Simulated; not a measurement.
Th XL, configuration [Kr] 4d10 4f5. All-electron calculation, scalar-relativistic Kohn-Sham, LDA (Slater exchange, VWN5 correlation), spin-polarised, spherical densities, finite nucleus; open shells are filled with parallel spins first (spin-orbit coupling, left out, can overturn this in heavy ions); Fermi nuclear charge, rms radius 5.7848 fm. Program: a radial shooting solver on a logarithmic mesh with Libxc functionals.

Radial electron density D(r) = 4 pi r^2 rho(r):

r (bohr)   D(r) (e/bohr)  spin D(r)
0.0007966          14.39  -0.000209
0.001013           19.91  -0.000287
0.001287           27.24  -0.000389
0.00165            37.10  -0.000523
0.002097           49.12  -0.000683
0.002666           63.59  -0.000869
0.003389           80.02   -0.00107
0.004309           97.18   -0.00127
0.005477           112.9   -0.00146
0.006963           124.4   -0.00165
0.008852           129.0   -0.00190
0.01134            125.4   -0.00245
0.01442            117.6   -0.00362
0.01833            113.5   -0.00581
0.0233             122.5   -0.00888
0.02963            145.9    -0.0111
0.03766            170.0   -0.00711
0.04788            173.6     0.0181
0.06086            153.7      0.114
0.07799            139.0      0.457
0.09915            153.4       1.46
0.126              163.5       3.91
0.1602             128.9       8.44
0.2037             87.17       14.2
0.259              88.12       17.9
0.3292             90.95       15.9
0.4185             55.50       9.27
0.5363             16.30       3.06
0.6817             2.236      0.533
0.8667            0.1206     0.0395
1.102           0.002109   0.000980

D(r) has 4 maxima, at r = 0.00899, 0.0438, 0.120, 0.301 bohr, and minima at 0.0179, 0.0780, 0.226 bohr, inside which lie 1.84, 10.98, 29.90 electrons.

Run time: the calculation behind this took 0.2 s of wall time on one thread (processor not recorded).
